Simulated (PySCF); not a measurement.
A species of formula C2H3NSe has this rotational fingerprint, computed with PBE0-D3(BJ)/def2-SVP geometry optimisation, gas phase (PySCF 2.14.0):

| Property | Result |
| --- | --- |
| Rotational constants | A = 10291, B = 3467, C = 2638 MHz |
| Dipole components | \|μa\| = 4.11 D, \|μb\| = 0.81 D, \|μc\| = 0.00 D |
| Inertial defect | -3.30 u·Å² |
| κ | -0.78 |

Question: Which structure is it? (One computed conformer of each.)
A. methyl selenocyanate (`C[Se]C#N`)
B. `[N:1]#[C:2][CH2:3][SeH:4]` with C2–C3–Se4–H 61°

Answer: A. It is C[Se]C#N, an asymmetric top, point group Cs. The candidates at the same level (rigid rotor, commonest isotopes):

| SMILES | A (MHz) | B (MHz) | C (MHz) | μa (D) | μb (D) | μc (D) | Δ (u·Å²) | point group | rotor |
| --- | --- | --- | --- | --- | --- | --- | --- | --- | --- |
| C[Se]C#N | 10291 | 3467 | 2638 | 4.11 | 0.81 | 0.00 | -3.30 | Cs | asymmetric top |
| N#CC[SeH] | 20457 | 2101 | 1952 | 2.32 | 2.06 | 0.68 | -6.33 | – | near-prolate asymmetric top |

`N#CC[SeH]` has A 99 % too high. In the right answer the mirror of this Cs structure is the ab plane, so μc vanishes by symmetry. No structure here is proved a minimum.

Two timed runs behind this (PBE0-D3(BJ)/def2-SVP geometry optimisation; inputs of 7 atoms) took 17 s of wall time each, on one thread of Arm Neoverse V1 (where recorded). Some hosts were shared with other jobs.
